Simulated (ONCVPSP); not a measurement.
**Pseudopotentials across the periodic table**

Generated with ld1.x 7.5 (TM, RRKJ, ultrasoft, PAW), atompaw 4.2 or ONCVPSP 4.0.1. The cutoff is in Ry: for ld1.x and atompaw files where the sum of valence levels is converged to 10 mRy in a Bessel basis, for ONCV files where the hardest occupied wave has 1 mHa per electron of residual kinetic energy. The error is the largest all-electron minus pseudo excitation energy over each file’s own test configurations (ionisations up to +4, promotions, holes and added fractions of an electron), all of which were solved. The labels leave out finer settings (local radius, basis sizes, second energies), which also bear on the numbers. Spin-polarised tests are not counted. The rows are a selection from randomly drawn settings: files with unsolved tests, undetermined cutoffs or missed reference levels are left out.

A true bound ghost makes a file unfit for plane-wave use even where its test errors are small: the radial tests pick states by their node count and pass the ghost by.

| element | potential | cutoff (Ry) | largest error (meV) | bound ghosts |
| --- | --- | --- | --- | --- |
| B | ONCV, Wu-Cohen, scalar-relativistic, rc 1.05/0.90/0.85 (spd), local smoothed, core correction yes, reference 2s2, qcut 5.1/9.4/11.4, projectors 2/2/2 | 25 | +18 | none |
| Ti | ONCV, PBE, scalar-relativistic, rc 1.64/1.28/2.62 (spd), local smoothed, core correction yes, reference 3s2 3p6 3d2, qcut 8/7.1/5.4, projectors 1/2/1 | 45 | +629 | none |
| Ga | ONCV, PBEsol, scalar-relativistic, rc 1.10/0.75/1.00 (spd), local smoothed, core correction yes, reference 3s2 3p6 3d10 4s2, qcut 9.7/12.8/17.3, projectors 2/2/2 | 220 | -3.5 | none |
| Nb | ONCV, PBE, scalar-relativistic, rc 2.34/2.40/2.70 (spd), local smoothed, core correction yes, reference 4d2, qcut 2.5/3.2/5.8, projectors 2/2/1 | 24 | -403 | none |
| Gd | ONCV, PBEsol, scalar-relativistic, rc 2.45/2.05/2.90/0.80 (spdf), local f, core correction no, reference 4f7 5s2 5p6 5d1 6s0.5, qcut 5.6/8.4/5.7/23.2, projectors 2/2/2/0 | 430 | -30 | s, p, d |
| W | ONCV, LDA (Perdew-Wang 92), scalar-relativistic, rc 1.50/2.00/2.60/2.80 (spdf), local smoothed, core correction yes, reference 5s2 5p6 5d4 6s1.75 6p0.25, qcut 7.4/8.7/6.5/3.7, projectors 2/2/2/2 | 45 | -4.7 | none |
| Cm | ONCV, PBE, fully relativistic, rc 2.50/1.70/4.00/1.65 (spdf), local smoothed, core correction no, reference 5f7 6s2 6p6 6d1.5 7s1.5, qcut 3.9/4.3/3.8/11.7, projectors 2/1/2/3 | 98 | -5.8 | none |

Task: Fill in the row for Ta: ONCV, PBE, scalar-relativistic, rc 1.85/2.50/2.60 (spd), local smoothed, core correction yes, reference 5s2 5p6 5d3 6s1.5 6p0.5, qcut 5.4/6.7/5, projectors 2/2/2.

Result: cutoff 23 Ry, largest error +13 meV, bound ghosts: none.

Task: Fill in the row for Cs: ONCV, PBEsol, scalar-relativistic, rc 3.45/2.45/3.70 (spd), local smoothed, core correction no, reference 5s2 5p6 6s1, qcut 4.4/5.9/3.1, projectors 2/2/3.

Result: cutoff 20 Ry, largest error +3.0 meV, bound ghosts: none.

Task: Fill in the row for Po: ONCV, BLYP, scalar-relativistic, rc 1.70/2.10/1.90 (spd), local smoothed, core correction yes, reference 5d10 6s2 6p4, qcut 3/3.6/7.2, projectors 2/2/2.

Result: cutoff 82 Ry, largest error -7.5 meV, bound ghosts: none.

Run times: 10 timed runs behind this took 3 to 10 s of wall time each (median 4.8 s), on one thread (processor not recorded).
